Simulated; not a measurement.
Calculated with an electronic-structure code (gas phase, PBE0-D4/def2-TZVP geometries, no zero-point term in ΔE). CCSD(T)/CBS is the MP2 limit (def2-TZVPP, def2-QZVPP) plus CCSD(T) − MP2 in def2-TZVPP, frozen cores. This one scheme is used for every species. DFT in def2-TZVPP. B3LYP here is the variant with VWN-RPA as its local correlation; programs differ in this. Each species was taken in one conformer, which may not be the lowest.

Reaction (silylene formation by 1,1-elimination): `N[Si](N)(F)CF` → `NCF` + `N[Si]F`

```tsv
level	ΔE (kJ/mol)
r2SCAN-D4	232.2
B3LYP-D4	212.0
r2SCANh-D4	235.7
PBE-QIDH	233.3
r2SCANh	232.3
CCSD/def2-SVP	182.1
CCSD(T)/def2-TZVPP	217.1
MP2/def2-QZVPP	236.2
```

What does CCSD(T)/CBS give? (Estimate.)

The program gave: +225.0 kJ/mol. The listed levels differ from it by 7.2, -13.0, 10.7, 8.3, 7.3, -42.9, -7.9, 11.2 kJ/mol.

Largest T1 diagnostic among the species: 0.014.

Leaving LDA and LC-ωPBE aside and taking each functional with its dispersion term where it has one, the values, not all of them listed here, spread over 46.3 kJ/mol, from BLYP-D4 to r2SCAN0-D4. LDA lies +33.3 kJ/mol from PBE without D4. From BLYP to BHLYP (50 % exact exchange), in def2-TZVPP and without D4, ΔE moves by +47.3 kJ/mol. The D4 term adds +18.3 kJ/mol with B3LYP and +10.1 kJ/mol with PBE0; it sums over pairs of atoms, weighted by their polarisabilities, and B3LYP, whose exchange is more repulsive, gets the larger term.

CCSD(T)/CBS has its own doubt, a few kJ/mol and more with outer-core shells, so smaller differences from it don't rank the levels.

Wall-clock times of runs on species here (5 to 12 atoms): CCSD(T)/def2-SVP single point (3 runs), 0.5 to 18 s each on 2 to 4 threads; r2SCAN-D4/def2-TZVPP single point (3 runs), 1.6 to 17 s each on 2 to 4 threads; PBE0-D4/def2-TZVP relaxation (3 runs), 8 s to 2.9 min each on 2 to 4 threads; CCSD(T)/def2-QZVPP single point, 3.8 min on 2 threads. They ran on various Arm Neoverse and Intel Xeon processors (where recorded). Some hosts were shared, and the program was a development build.
